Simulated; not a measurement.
All-electron atom: Br4+ in [Ar] 3d10 4s2 4p1.

Calculated with a radial shooting solver on a logarithmic mesh with Libxc functionals: Dirac Kohn-Sham, PBE, spin-unpolarised, spherical densities, point nucleus; open shells fill j = l - 1/2 first.

Energy parts (hartree):
total: -2602.37207
kinetic: 2668.79920
electron-nucleus: -6224.54237
Hartree: 1044.01280
exchange-correlation: -90.64169

Orbitals (lengths in bohr, moments of r in powers of bohr):
orbital	occ.	eigenvalue (hartree)	<r^4>
1s1/2	2	-491.2999	0.00001560
2s1/2	2	-65.66512	0.003098
2p1/2	2	-59.33489	0.002132
2p3/2	4	-57.58852	0.002306
3s1/2	2	-10.72656	0.1932
3p1/2	2	-8.52369	0.2216
3p3/2	4	-8.27180	0.2382
3d3/2	4	-4.44930	0.3746
3d5/2	6	-4.40903	0.3843
4s1/2	2	-2.47096	9.755
4p1/2	1	-1.93946	15.46
4p3/2	0	-1.90938	16.30

The highest occupied level is 4p1/2 at -52.776 eV. For comparison, the ionisation energy in NIST's Atomic Spectra Database is 59.60 eV (measured). In exact Kohn-Sham theory the highest level is minus the ionisation energy, but local and semilocal functionals leave it too shallow, through self-interaction and a potential that decays too fast; potentials with the right tail come closer.

Beside tabulated values, note that spin-unpolarised runs miss the spin-polarisation part of the exchange energy of open shells.

Cost: the run behind this took 0.08 s of wall time on one thread (processor not recorded).
